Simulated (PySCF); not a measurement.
`ClC1=CC(=C2C=C2)C=C1`, C8H5Cl

Cartesian coordinates in Å; atom numbers follow the order of the lines, from 1:
```xyz
14

Cl   -3.717    1.079   -1.994
C    -2.344    0.687   -1.030
C    -1.036    0.838   -1.390
C    -0.250    0.378   -0.260
C     1.103    0.350   -0.180
C     2.400    0.578   -0.718
C     2.316    0.076    0.509
C    -1.175   -0.049    0.776
C    -2.443    0.139    0.308
H    -0.653    1.225   -2.332
H     3.025    0.917   -1.541
H     2.826   -0.286    1.399
H    -0.886   -0.447    1.749
H    -3.380   -0.074    0.821
```

Computed, not measured: quadratic response CAM-B3LYP/aug-cc-pVDZ first hyperpolarisability, Taylor convention, gas phase (PySCF). Geometry: PBE0-D3(BJ)/def2-SVP.

Problem. Give the tensor of the static β(0;0,0) in the axes of these coordinates.

Solution. In au, Taylor convention; rows are the first index (the induced dipole):
```
       xx     yy     zz     xy     xz     yz
x  -455.0   +2.0  -16.3  +28.6  -73.2   +8.9
y   +28.6  +36.5  -14.1   +2.0   +8.9  -21.9
z   -73.2  -21.9  -32.5   +8.9  -16.3  -14.1
```
Norm of βᵢ = ⅓ Σⱼ (βᵢⱼⱼ + βⱼᵢⱼ + βⱼⱼᵢ): 489.0 au, hyper-Rayleigh value 200.6 au.

The PySCF run behind this (14 atoms in its input) took 59 s of wall time on one thread of Arm Neoverse V1, with a peak memory of 1.1 GiB. The host was shared with other jobs, which can slow a run.
